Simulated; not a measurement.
Reactions of CH₆SSiSn (`S=C[SiH2][SnH3]`).

Calculated with an electronic-structure code (gas phase, PBE0-D4/def2-TZVP geometries, no zero-point term in ΔE). CCSD(T)/CBS adds triple-zeta CCSD(T) − MP2 to the extrapolated MP2 energy (def2 sets, frozen cores). This one scheme is used for every species. Functionals use def2-TZVPP. Elements past krypton have def2 core potentials. For Br, Sn outer-core shells are correlated without core-valence functions, which leaves a few kJ/mol of doubt a bond. Scalar relativity is left out up to krypton. Each species was taken in one conformer, which may not be the lowest.

```json
{"reaction": "`S=C[SiH2][SnH3]` + HBr → `S=C[SiH2]Br` + `[SnH4]`", "ωB97M-V (eV)": "-0.72", "ωB97X-V (eV)": "-0.70", "B2PLYP (eV)": "-0.69", "CCSD(T)/CBS(def2) (eV)": "-0.64"}
{"reaction": "`S=C[SiH2][SnH3]` + H₂S → `S[SiH2][SnH3]` + `C=S`", "ωB97M-V (eV)": "-0.56", "ωB97X-V (eV)": "-0.57", "B2PLYP (eV)": "-0.54", "CCSD(T)/CBS(def2) (eV)": "-0.55"}
{"reaction": "`S=C[SiH2][SnH3]` + HCl → `Cl[SiH2][SnH3]` + `C=S`", "ωB97M-V (eV)": "-0.94", "ωB97X-V (eV)": "-0.95", "B2PLYP (eV)": "-0.93", "CCSD(T)/CBS(def2) (eV)": "-0.90"}
{"reaction": "`S=C[SiH2][SnH3]` + `[CH3][AlH2]` → `[CH3][AlH][SnH3]` + `[SiH3]C=S`", "ωB97M-V (eV)": "-0.15", "ωB97X-V (eV)": "-0.15", "B2PLYP (eV)": "-0.17", "CCSD(T)/CBS(def2) (eV)": "-0.17"}
{"reaction": "`S=C[SiH2][SnH3]` + `N[SiH3]` → `[SiH3][NH][SnH3]` + `[SiH3]C=S`", "ωB97M-V (eV)": "0.29", "ωB97X-V (eV)": "0.26", "B2PLYP (eV)": "0.28", "CCSD(T)/CBS(def2) (eV)": "0.27"}
{"reaction": "`S=C[SiH2][SnH3]` + `CCN` → `CCNC=S` + `[SiH3][SnH3]`", "ωB97M-V (eV)": "-0.55", "ωB97X-V (eV)": "-0.61", "B2PLYP (eV)": "-0.57", "CCSD(T)/CBS(def2) (eV)": "-0.43"}
{"reaction": "`S=C[SiH2][SnH3]` + H–F → `F[SiH2]C=S` + `[SnH4]`", "ωB97M-V (eV)": "-1.14", "ωB97X-V (eV)": "-1.13", "B2PLYP (eV)": "-1.16", "CCSD(T)/CBS(def2) (eV)": "-1.00"}
{"reaction": "`S=C[SiH2][SnH3]` + `C=CCBr` → `C=C[CH2][SnH3]` + `S=C[SiH2]Br`", "ωB97M-V (eV)": "-1.05", "ωB97X-V (eV)": "-1.01", "B2PLYP (eV)": "-1.01", "CCSD(T)/CBS(def2) (eV)": "-1.05"}
{"reaction": "`S=C[SiH2][SnH3]` + `[SiH3]CO[SiH2]Cl` → `Cl[SiH2][O][SnH3]` + `[SiH3]C[SiH2]C=S`", "ωB97M-V (eV)": "-1.39", "ωB97X-V (eV)": "-1.35", "B2PLYP (eV)": "-1.32", "CCSD(T)/CBS(def2) (eV)": "-1.42"}
{"reaction": "`S=C[SiH2][SnH3]` + H–F → `[F][SnH3]` + `[SiH3]C=S`", "ωB97M-V (eV)": "-0.28", "ωB97X-V (eV)": "-0.34", "B2PLYP (eV)": "-0.32", "CCSD(T)/CBS(def2) (eV)": "-0.18"}
```

Largest T1 diagnostic: 0.016, for `C=S`.

Wall-clock times of runs on species here (2 to 13 atoms): PBE0-D4/def2-TZVPP single point (25 runs), 0.15 to 5.5 s each; B97M-V/def2-TZVPP single point (21 runs), 0.45 to 16 s each; wB97X-V/def2-TZVPP single point (25 runs), 0.4 to 14 s each; PBE0-D4/def2-TZVP relaxation (25 runs), 0.6 s to 3.7 min each; CCSD(T)/def2-TZVPP single point (25 runs), 0.25 s to 5.1 min each; PBE0-D4/def2-TZVP vibrational analysis (21 runs), 1.2 s to 13 min each. They ran on 2 to 4 threads of various AMD EPYC, Arm Neoverse and Intel Xeon processors (where recorded). Some hosts were shared, so the times are rough. The program was a development build.
